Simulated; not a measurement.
Results of a calculation; reference values are marked as such.
Question: Coherent X-ray form factor from a spherical all-electron density. Level of theory: non-relativistic Kohn-Sham, LDA (Slater exchange, Perdew-Wang correlation), spin-unpolarised, spherical densities, point nucleus (a radial shooting solver on a logarithmic mesh with Libxc functionals).

| sin(theta)/lambda (1/angstrom) | f0 (electrons) |
|---|---|
| 0.05 | 100.260 |
| 0.1 | 98.132 |
| 0.15 | 94.859 |
| 0.2 | 90.780 |
| 0.25 | 86.251 |
| 0.3 | 81.580 |
| 0.4 | 72.653 |
| 0.5 | 64.893 |
| 0.6 | 58.361 |
| 0.8 | 48.186 |
| 1 | 40.876 |
| 1.25 | 34.454 |
| 1.5 | 29.583 |
| 2 | 21.605 |

The species is in the configuration that NIST lists as its ground one. Which atom or ion scatters so?

Answer: The bohrium ion Bh6+, [Rn] 5f14 6d1. Extrapolating in s^2 from the first two rows gives f0(0) = 101.0, near the electron count 101; among species with that count, the fall with angle is slower the higher Z, and the table is that of Z = 107; from so few rows the species is fixed only to a neighbour or two.

Time and hardware: the run behind this needed 0.19 s of wall time on one thread (processor not recorded).
